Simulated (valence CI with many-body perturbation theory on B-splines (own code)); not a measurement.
**Es XXXV: magnetic and hyperfine properties of the levels**

Calculated by configuration interaction combined with many-body perturbation theory (CI+MBPT): five valence electrons over a frozen Dirac-Fock core [Kr] 4d10 4f14, a basis of 11 s, 11 p, 10 d, 8 f, 5 g, 2 h functions for each j, with the one-electron correlation potential Σ1, the two-electron term Σ2, the three-electron term Σ3, Breit, model QED; selected CI, second order for the rest, scaled by the run's own slope (own B-spline code, finite nucleus).

The last digits are not significant, and no measured levels were compared; by estimate large intervals hold to a few tenths of a per cent, small ones and those within an open d or f shell to about a per cent. Among the levels kept, up to 260 cm⁻¹ of a level comes from second order outside the variational space, and about a tenth of that is noise between levels of different J, which matters for small intervals. The list stops below the first excitations out of the core.

A/g_I is the dipole constant over the nuclear g factor μ/I (μ in nuclear magnetons, uniformly magnetised nucleus), B/Q the quadrupole constant per barn. Both hold the static response of the core; the bare values leave it out. Large factors of s and p1/2 electrons are usually good to 5 to 10 %; those of open d and f shells near neutrality can be off by tens of per cent, and small factors of p3/2, d and f electrons come from cancelling terms and can be off by a factor of two or in sign, in half-filled shells by more. B is blank for J = 1/2, where it vanishes, and for nearly pure S terms. Energies count from the lowest level.

Levels are named by their leading jj configuration (3d3/2^4 stands for four electrons in 3d with j = 3/2), which in mixed levels can hold well under half, so a name can repeat and another be missing.

```
                     Level  E (cm⁻¹)      g  A/g_I (MHz)  A/g_I bare  B/Q (MHz/b)  B/Q bare
(5s^2 5p1/2^2 5p3/2) J=3/2         0  1.349        42200       38600        95400     90800
(5s^2 5p1/2 5p3/2^2) J=3/2    885950  1.462      -105000     -103000         8810      8430
(5s^2 5p1/2 5p3/2^2) J=5/2    915990  1.197       191000      183000         58.5      88.0
(5s^2 5p1/2 5p3/2^2) J=1/2    955190  0.661       785000      756000                       
(5s^2 5p1/2^2 5d3/2) J=3/2   1020500  0.788        20900       19900        16500     14700
(5s^2 5p1/2^2 5d5/2) J=5/2   1221300  1.207        12500       11800         8920      7170
(5s 5p1/2^2 5p3/2^2) J=5/2   1550300  1.470       459000      440000        25100     24100
(5s 5p1/2^2 5p3/2^2) J=1/2   1633700  2.062      2130000     2050000                       
(5s 5p1/2^2 5p3/2^2) J=3/2   1641300  1.184      -364000     -353000       -17400    -16700
      (5s^2 5p3/2^3) J=3/2   1847000  1.315        43800       40400      -105000    -99600
```

Timing: a run of the calculation behind this took 2.4 min (wall time) on one thread of Arm Neoverse V1. The host was shared, so the time is rough.
